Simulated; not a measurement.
Te3+, 49 electrons, occupied as [Kr] 4d10 5p1 6p2 (not the ground configuration). Method: Dirac Kohn-Sham, PBE, spin-unpolarised, spherical densities, finite nucleus; open shells fill j = l - 1/2 first; Fermi nuclear charge, rms radius 4.7423 fm; computed with a radial shooting solver on a logarithmic mesh with Libxc functionals.

Normalised radial functions P(r) = r R(r) (large component), r in bohr:

```
   r/bohr * 4s1/2, o 5p1/2, + 6p1/2 (the largest magnitude, 1.33, reaches the edge; | marks zero, & curves that meet)
 0.003759                             &   *
 0.004377                             &   *
 0.005095                             &   *
 0.005931                             &    *
 0.006905                             &    *
 0.007975                             &     *
 0.009284                             +o    *
  0.01081                             +o    *
  0.01258                             +o    *
  0.01465                             |&    *
  0.01705                             |&    *
  0.01985                             |+o  *
  0.02311                             |+o *
   0.0269                             |+o*
  0.03107                             |& o
  0.03617                            *| +o
  0.04211                          *  | +o
  0.04902                        *    | + o
  0.05707                     *       | + o
  0.06644                    *        | + o
  0.07734                   *         | +o
  0.09004                   *         |+o
   0.1048                     *       |&
   0.1211                         *   &
   0.1409                           o+|*
   0.1641                         o + |     *
    0.191                        o +  |          *
   0.2223                       o  +  |              *
   0.2589                        o +  |              *
   0.3013                          o+ |           *
   0.3508                            o+    *
   0.4084                         *   |+ o
   0.4717               *             |  +  o
   0.5491       *                     |   +   o
   0.6392  *                          |   +    o
   0.7442  *                          |  +   o
   0.8663     *                       |+ o
    1.009           *               & |
    1.174                 *    o +    |
    1.367                 o    &      |
    1.591             o        +  *   |
    1.838            o          +   * |
    2.139             o            + *|
    2.491                o            *+
    2.899                    o        *     +
    3.375                       o     *         +
    3.929                          o  *           +
    4.574                           o *           +
    5.325                            o*        +
      6.2                             &     +
     7.16                             &  +
    8.335                             &+
    9.704                             &
     11.3                             &
    13.15                             &
```

4s1/2: eigenvalue -208.20 eV, 3 radial nodes at r = 0.0347, 0.138, 0.382 bohr, <r> = 0.764 bohr, 90 % of the charge inside 1.10 bohr. 5p1/2: eigenvalue -40.397 eV, 3 radial nodes at r = 0.118, 0.362, 0.959 bohr, <r> = 2.05 bohr, 90 % of the charge inside 2.95 bohr. 6p1/2: eigenvalue -17.631 eV, 4 radial nodes at r = 0.118, 0.360, 0.928, 2.38 bohr, <r> = 4.19 bohr, 90 % of the charge inside 5.83 bohr.

Timing: the run behind this took 0.18 s on one thread (processor not recorded).
